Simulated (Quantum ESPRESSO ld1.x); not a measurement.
Values are calculated unless marked as measured or tabulated.
Fm III, configuration [Hg] 5f13 6p5 (not the ground configuration).

Level of theory: Dirac Kohn-Sham, revPBE, spin-unpolarised, spherical densities, point nucleus; open shells fill j = l - 1/2 first (ld1.x of Quantum ESPRESSO 7.5).

Energy parts (Ry):
part                      energy
total                  -69845.11
kinetic                 90597.42
electron-nucleus      -184957.27
Hartree                 25639.06
exchange-correlation    -1124.33

Orbitals (lengths in bohr, moments of r in powers of bohr; <r^-3> diverges for s and p1/2; r(max) is where P^2 peaks):
| orbital | occ. | eigenvalue (Ry) | <1/r> | r(max) | <r^-3> | small-component weight |
|---|---|---|---|---|---|---|
| 1s1/2 | 2 | -10479.6566 | 145.0 | 0.0069 | - | 1.56e-01 |
| 2s1/2 | 2 | -2022.5457 | 37.36 | 0.042 | - | 3.74e-02 |
| 2p1/2 | 2 | -1953.9579 | 37.16 | 0.030 | - | 3.75e-02 |
| 2p3/2 | 4 | -1523.5279 | 25.12 | 0.040 | 48050 | 3.05e-02 |
| 3s1/2 | 2 | -524.1713 | 13.41 | 0.120 | - | 1.30e-02 |
| 3p1/2 | 2 | -493.2713 | 13.27 | 0.111 | - | 1.29e-02 |
| 3p3/2 | 4 | -391.9151 | 10.07 | 0.130 | 12370 | 1.08e-02 |
| 3d3/2 | 4 | -345.2161 | 9.977 | 0.100 | 2220 | 1.07e-02 |
| 3d5/2 | 6 | -325.7835 | 9.396 | 0.105 | 1619 | 1.03e-02 |
| 4s1/2 | 2 | -140.3148 | 5.743 | 0.268 | - | 4.86e-03 |
| 4p1/2 | 2 | -126.1104 | 5.618 | 0.264 | - | 4.75e-03 |
| 4p3/2 | 4 | -98.5975 | 4.524 | 0.300 | 3419 | 3.95e-03 |
| 4d3/2 | 4 | -76.7157 | 4.351 | 0.286 | 586.4 | 3.74e-03 |
| 4d5/2 | 6 | -71.8419 | 4.147 | 0.297 | 414.8 | 3.55e-03 |
| 4f5/2 | 6 | -43.0053 | 3.908 | 0.247 | 107.6 | 3.21e-03 |
| 4f7/2 | 8 | -41.6519 | 3.831 | 0.251 | 99.47 | 3.13e-03 |
| 5s1/2 | 2 | -32.8189 | 2.602 | 0.542 | - | 1.69e-03 |
| 5p1/2 | 2 | -26.9901 | 2.484 | 0.555 | - | 1.58e-03 |
| 5p3/2 | 4 | -19.8848 | 2.064 | 0.630 | 876.2 | 1.27e-03 |
| 5d3/2 | 4 | -11.5002 | 1.843 | 0.667 | 128.5 | 1.05e-03 |
| 5d5/2 | 6 | -10.4558 | 1.759 | 0.689 | 88.98 | 9.85e-04 |
| 5f5/2 | 6 | -1.3867 | 1.212 | 0.821 | 11.75 | 5.06e-04 |
| 5f7/2 | 7 | -1.2476 | 1.168 | 0.841 | 10.37 | 4.75e-04 |
| 6s1/2 | 2 | -5.3830 | 1.070 | 1.15 | - | 3.98e-04 |
| 6p1/2 | 2 | -3.6809 | 0.9437 | 1.24 | - | 3.15e-04 |
| 6p3/2 | 3 | -2.6219 | 0.7616 | 1.47 | 119.7 | 2.15e-04 |

The highest occupied level is 5f7/2 at -16.975 eV. Summed over all electrons, <r^2> = 52.57 bohr^2, which gives a Langevin (diamagnetic) susceptibility term of -41.6 x 10^-6 cm^3/mol. The density falls to 0.001 e/bohr^3 at r = 3.57 bohr.

The calculation behind this took 1.7 s (wall time) on one thread (processor not recorded).
